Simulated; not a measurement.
`CB(Cl)Cl` + H₂ → `CBCl` + HCl at 600 K and 1 bar (hydrogenolysis of a B–Cl bond).

Gas-phase electronic energies from the program, PBE0-D4/def2-TZVP geometries. CCSD(T)/CBS is the MP2 limit (def2-TZVPP, def2-QZVPP) plus CCSD(T) − MP2 in def2-TZVPP, frozen cores. This one scheme is used for every species.

```
   species  CCSD(T)/CBS energy (Eh)  H − E (kJ/mol)  S (J/(mol·K))
`CB(Cl)Cl`               -984.30310           157.1          383.0
        H₂                 -1.17544            43.9          150.8
    `CBCl`               -525.07110           169.4          342.6
       HCl               -460.38127            35.4          207.2
```

H − E and S are ideal-gas, rigid-rotor, harmonic terms from PBE0-D4/def2-TZVP. For small species the MP2-based limit differs from directly extrapolated CCSD(T) by up to some mEh (0.8 for H₂); such offsets cancel only in part. 1 Eh = 2625.50 kJ/mol, R = 8.31446 J/(mol·K).

By hand: ΔE, ΔH, ΔS and ΔG.

ΔE = (-525.07110) + (-460.38127) − (-984.30310) − (-1.17544) = 0.02617 Eh = 68.7 kJ/mol. Δ(H − E) = 169.4 + 35.4 − 157.1 − 43.9 = 3.8, so ΔH = 72.5 kJ/mol. ΔS = 342.6 + 207.2 − 383.0 − 150.8 = 16.0 J/(mol·K). ΔG = 72.5 − 600 × (16.0)/1000 = 62.9 kJ/mol.

By hand: the equilibrium constant, and the temperature at which ΔG would vanish if ΔH and ΔS stayed fixed.

log₁₀ K = −ΔG/(RT ln 10) = -5.5. ΔG = 0 at ΔH/ΔS = 4531 K, far beyond where these terms or the molecules hold.

ΔH outweighs TΔS. A doubt of 5 kJ/mol in ΔE shifts log₁₀ K by 0.4 here. Modes under 60 cm⁻¹, often nearly free rotors, make the harmonic entropy too high. These are equilibria of isolated gas molecules and say nothing of rates. Largest T1 diagnostic: 0.011 (customary marks: 0.02 for closed shells, 0.045 for open ones).

Wall-clock times of runs on species here (2 to 7 atoms): CCSD(T)/def2-QZVPP single point (2 runs), 0.15 to 0.95 s each on 2 threads; PBE0-D4/def2-TZVP relaxation (4 runs), 0.15 to 51 s each on 2 to 4 threads; CCSD(T)/def2-TZVPP single point (4 runs), 0.1 to 28 s each on 2 to 4 threads; PBE0-D4/def2-TZVP vibrational analysis (4 runs), 0.15 to 52 s each on 2 to 4 threads. The processor was Arm Neoverse V1 (where recorded). Some hosts were shared with other jobs. The program was a development build.
